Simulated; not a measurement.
A made-up structure of CH5B2O (charge +1), closed shell:

```xyz
9
angstrom
B -0.8069 1.1861 -1.1190
B 0.3841 0.0202 1.2463
C 0.7785 -1.1139 0.2764
O 0.0348 0.1302 -0.1634
H -0.2360 2.0961 -1.6338
H -1.9733 1.0292 -1.3055
H 0.2238 -2.0305 0.4616
H 1.8605 -1.1930 0.2799
H -0.3829 -0.1506 2.0860
```

It is relaxed with PBE-D4/def2-SVP and then PBE0-D4/def2-TZVP. Atoms count as bonded within 1.22 times the sum of their covalent radii (H–H: 0.88 Å). The end point is not checked to be a true minimum.

Question: Does its bonding change? (A judgement: the text doesn't fix the answer.)

Answer: The calculation gives: No: no bond forms or breaks.

Where it ends: The first stage lowers the energy by 2.49 eV in 17 steps. It ends as CH₅B₂O ([BH2][O]1[BH][CH2]1), total charge +1:
```tsv
atom	x (Å)	y (Å)	z (Å)
B1	-0.6459	0.9873	-1.0842
B2	0.2846	0.0049	1.3188
C3	0.5134	-1.1589	0.3750
O4	-0.1048	0.2281	-0.0056
H5	-0.9896	2.0745	-0.7696
H6	-0.6767	0.4359	-2.1284
H7	-0.2273	-1.9442	0.2524
H8	1.4624	-1.2971	-0.1355
H9	0.2665	0.6434	2.3055
```

Labels in which every atom is bracketed show which atoms are joined, not bond orders.

For scale, one of the runs: PBE0-D4/def2-TZVP relaxation, 154 basis functions, launched by `dft run in.yaml --threads 2 --pin off --events-out ev --progress --plain --max-ram 4352MiB`. Hardware: 2 CPU threads of an Intel Xeon 6975P-C, shared host. Wall time about 14 s.
